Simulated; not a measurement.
Stepwise reaction of `C[SiH2]F` with hydrogen fluoride, as a gas-phase model of exchange steps in deposition or etching. ΔE in kJ/mol; ΔG adds harmonic PBE0-D4 terms to CCSD(T)/CBS, at 1 bar.

Isolated molecules relaxed with PBE0-D4/def2-TZVP; ΔE leaves out vibrations. CCSD(T)/CBS is the MP2 limit (def2-TZVPP, def2-QZVPP) plus CCSD(T) − MP2 in def2-TZVPP, frozen cores. This one scheme is used for every species. DFT in def2-TZVPP. B3LYP here is the variant with VWN-RPA as its local correlation; programs differ in this.

| step | reaction | PBE-D4 | B3LYP-D4 | ωB97M-V | CCSD(T)/CBS | ΔG(500 K) |
| --- | --- | --- | --- | --- | --- | --- |
| 1 | `C[SiH2]F` + H–F → `C[SiH](F)F` + H₂ | -132.8 | -140.8 | -141.6 | -137.9 | -136.5 |
| 2 | `C[SiH](F)F` + H–F → `C[Si](F)(F)F` + H₂ | -134.7 | -142.6 | -144.1 | -140.8 | -134.1 |

Question: By hand: ΔE of the 2 steps together at CCSD(T)/CBS.

Answer: (-137.9) + (-140.8) = -278.7 kJ/mol, or -139.4 kJ/mol a step.

In ΔE the steps differ by no more than 2.9 kJ/mol. All are downhill at CCSD(T)/CBS. ΔG lies between -136.5 and -134.1 kJ/mol a step. PBE-D4 differs from CCSD(T)/CBS by 5.1 to 6.1 kJ/mol a step. Isolated molecules leave out the surface, adducts and barriers. Largest T1 diagnostic: 0.011.

Wall-clock times of runs on species here (2 to 8 atoms): CCSD(T)/def2-QZVPP single point (2 runs), 0.15 to 0.75 s each; PBE0-D4/def2-TZVP vibrational analysis (5 runs), 0.15 s to 2.1 min each. They ran on 2 threads of AMD EPYC 7R13 (where recorded). Some hosts were shared, and the program was a development build.
